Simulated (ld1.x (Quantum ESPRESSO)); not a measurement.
How hard is this thulium TM potential?

ld1.x (Quantum ESPRESSO) 7.5 input, shortened:

```
&input
   title='Tm', zed=69., rel=1, dft='PBE', iswitch=3,
   config='[Xe] 4f13 5d0 6s1 6p1'
 /
 &inputp
   pseudotype=2, tm=.true., lloc=0,
   nlcc=.false.
 /
4
5P  2  1   6.00   0.00  2.25  2.25  0.0
5D  3  2   0.00   0.00  3.05  3.05  0.0
4F  4  3  13.00   0.00  1.05  1.05  0.0
5S  1  0   2.00   0.00  1.35  1.35  0.0
 &test
   configts(1)='4f13 5s2 5p6 5d0 6s1 6p1'
 /
```

Occupied shells without a wave of their own: 6p, 6s. They enter only through the test configuration that unscreens the potential.

The pseudo-atom Hamiltonian at the reference potential is diagonalised in spherical Bessel functions j_l(qr) that vanish at 20 bohr, with q² up to the cutoff. All-electron valence levels (Ry): 5p -2.0939, 6p -0.1317, 5d -0.1364, 4f -0.3407, 5s -4.0407, 6s -0.3491.

Problem. How do the lowest levels (Ry) of each channel move with the cutoff, and are there ghosts?

Solution.

```tsv
cutoff (Ry)	p #1	p #2	p #3	d #1	f #1	s #1	s #2	s #3	Σ f·Δε (mRy)
8	-1.8862	-0.1179	0.0264	-0.0942	0.0740	-3.2960	-0.2865	-0.0174	8202.3
15	-2.0902	-0.1321	0.0219	-0.1336	0.0740	-3.6210	-0.3100	-0.0216	6290.0
25	-2.0933	-0.1325	0.0218	-0.1364	0.0740	-3.9514	-0.3426	-0.0273	5577.9
35	-2.0939	-0.1328	0.0216	-0.1364	0.0740	-4.0036	-0.3503	-0.0286	5462.1
50	-2.0939	-0.1330	0.0216	-0.1364	0.0740	-4.0131	-0.3509	-0.0287	5442.1
70	-2.0939	-0.1330	0.0216	-0.1364	0.0740	-4.0352	-0.3527	-0.0290	5396.1
100	-2.0939	-0.1330	0.0216	-0.1364	0.0740	-4.0392	-0.3532	-0.0291	5387.6
140	-2.0939	-0.1330	0.0216	-0.1364	0.0740	-4.0405	-0.3533	-0.0291	5384.7
180	-2.0939	-0.1330	0.0216	-0.1364	0.0739	-4.0407	-0.3533	-0.0291	5383.3
260	-2.0939	-0.1330	0.0216	-0.1364	-0.3047	-4.0408	-0.3533	-0.0291	461.9
400	-2.0939	-0.1330	0.0216	-0.1364	-0.3402	-4.0408	-0.3533	-0.0291	0.0
```

Result: no extra level below or beside the all-electron valence levels (p, d, f, s tested); 10 mRy is reached at over 300 Ry and 1 mRy at over 300 Ry.

Time and hardware: the calculation behind this needed 2.1 s on one thread (processor not recorded).
